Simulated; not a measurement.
`N[C@@H](F)[Si@@H](O)F` + H₂O → `O[C@@H](F)[Si@H](O)F` + NH₃  (formal hydrolysis of a C–N bond)

Gas-phase electronic energies from the program, PBE0-D4/def2-TZVP geometries. CCSD(T)/CBS adds triple-zeta CCSD(T) − MP2 to the extrapolated MP2 energy (def2 sets, frozen cores). This one scheme is used for every species. Functionals use def2-TZVPP. One conformer a species, not always the lowest.

`N[C@@H](F)[Si@@H](O)F`:

```xyz
11

N     1.589    0.307   -0.168
C     0.369    0.874    0.210
F    -0.145    1.810   -0.743
Si   -0.970   -0.439    0.413
O    -0.695   -1.515   -0.783
F    -0.809   -1.127    1.842
H     1.528   -0.298   -0.974
H     2.347    0.968   -0.260
H     0.504    1.458    1.126
H    -2.343    0.108    0.362
H    -1.375   -2.144   -1.025
```

H₂O:

Cartesian coordinates in Å:
```
O 0.288 -0.159 0.208
H -0.553 0.171 0.532
H 0.265 -0.012 -0.740
```

`O[C@@H](F)[Si@H](O)F`:

```xyz
10

O     0.636    1.601    0.412
C     0.661    0.600   -0.541
F     1.975    0.216   -0.806
Si   -0.320   -0.926    0.032
O    -1.922   -0.657   -0.057
F     0.146   -1.091    1.556
H     0.869    1.222    1.269
H     0.274    1.048   -1.462
H    -0.042   -2.175   -0.696
H    -2.277    0.163    0.292
```

NH₃:

```xyz
4

N    -0.227   -0.029   -0.165
H    -0.184    0.889    0.261
H    -0.221   -0.705    0.589
H     0.632   -0.155   -0.685
```

| level | ΔE (kJ/mol) |
| --- | --- |
| ωB97X-V | 18.9 |
| HF/def2-QZVPP | 15.9 |

Question: What does CCSD(T)/CBS give? (Estimate.)

Answer: Computed: +23.5 kJ/mol. The listed levels differ from it by -4.6, -7.6 kJ/mol.

Largest T1 diagnostic among the species: 0.012.

In def2-TZVPP, CCSD(T) changes the Hartree–Fock value by +4.3 kJ/mol (the triples alone add +0.0 kJ/mol) and MP2 changes it by +8.8 kJ/mol.

CCSD(T)/CBS has its own doubt, a few kJ/mol and more with outer-core shells, so smaller differences from it don't rank the levels.

Wall-clock times of runs on species here (3 to 11 atoms): PBE0-D4/def2-TZVPP single point (4 runs), 0.2 to 3.2 s each on 2 to 4 threads; CCSD(T)/def2-QZVPP single point (2 runs), 1.4 to 10 s each on 2 threads; PBE0-D4/def2-TZVP relaxation (4 runs), 0.8 to 45 s each on 2 to 4 threads; CCSD(T)/def2-TZVPP single point (4 runs), 0.3 s to 4.9 min each on 2 to 4 threads. They ran on AMD EPYC 7R13 or Arm Neoverse V1 (where recorded). Some hosts were shared with other jobs. The program was a development build.
